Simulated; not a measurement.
Kinetic energies: the exact non-interacting value of the Kohn-Sham orbitals and orbital-free approximations, as 100 (|E| - |E exact|)/|E exact|, negative where the magnitude is too small. Species: Ne3+ [He] 2s2 2p3; Mn2+ [Ar] 3d5; Am [Rn] 5f7 7s2. All-electron calculation, non-relativistic Kohn-Sham, PBE, spin-polarised, spherical densities, point nucleus. Program: a radial shooting solver on a logarithmic mesh with Libxc functionals. Every spin shell is full or empty, so the densities are truly spherical. Functionals are evaluated on that one density, not self-consistently.

functional          Ne3+     Mn2+       Am
exact (hartree)  124.031  1149.01  27694.9
Thomas-Fermi       -8.63    -6.62    -4.35
von Weizsacker    -24.41   -47.23   -66.59
TF + vW           +66.96   +46.15   +29.06
TF + vW/9          -0.23    -0.76    -0.64
TF + vW/5          +6.49    +3.94    +2.33
LC94               +0.12    -0.01    +0.04
APBEK              +0.20    +0.09    +0.06
Perdew 92          -0.22    -0.74    -0.63
Thakkar            +0.12    -0.38    -0.81
Pearson            -2.78    -1.33    -0.77
LKT               +41.34   +25.50   +14.93
PG1               +34.78   +20.34   +11.62
Ernzerhof          +1.10    -0.30    -0.45

Time and hardware: 3 timed runs behind this needed 0.15 to 0.49 s of wall time each, on one thread (processor not recorded).
